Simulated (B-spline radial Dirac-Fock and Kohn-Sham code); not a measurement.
# X-ray scattering factor of Fm⁶²⁺

System: fermium as Fm⁶²⁺ in the configuration [Kr] 4d2.

Calculated with a radial atomic solver, using Dirac-Fock densities. f₀ is the Fourier transform of the spherical electron density, S the Waller-Hartree incoherent function, and s = sin θ/λ. The electron scattering factor follows from the Mott-Bethe formula f_e = 0.023934 Å⁻¹·(Z − f₀)/s².

```
s (Å⁻¹)      f₀       S  f_e (Å)
      0  38.000   0.000        –
   0.05  37.978   0.020  593.770
    0.1  37.914   0.082  148.598
   0.15  37.806   0.183   66.158
    0.2  37.656   0.323   37.303
   0.25  37.466   0.501   23.947
    0.3  37.235   0.715   16.691
   0.35  36.965   0.962   12.316
    0.4  36.658   1.241    9.475
   0.45  36.315   1.548    7.527
    0.5  35.939   1.882    6.133
    0.6  35.095   2.616    4.315
    0.7  34.143   3.421    3.217
    0.8  33.103   4.275    2.502
    0.9  31.995   5.158    2.009
      1  30.839   6.054    1.655
    1.1  29.655   6.949    1.391
    1.2  28.461   7.835    1.189
    1.4  26.105   9.553    0.902
    1.6  23.879  11.178    0.712
    1.8  21.848  12.701    0.577
      2  20.044  14.118    0.478
    2.5  16.482  17.186    0.320
      3  13.904  19.630    0.229
    3.5  11.849  21.638    0.172
      4  10.093  23.386    0.134
      5   7.407  26.343    0.089
      6   5.842  28.678    0.063
```

f₀ starts at the number of electrons, 38, and has fallen to half at s ≈ 2.15 Å⁻¹. The sum of ⟨r²⟩ over the electrons is 1.175 bohr². For an ion f_e diverges as s goes to zero, because of the net charge.
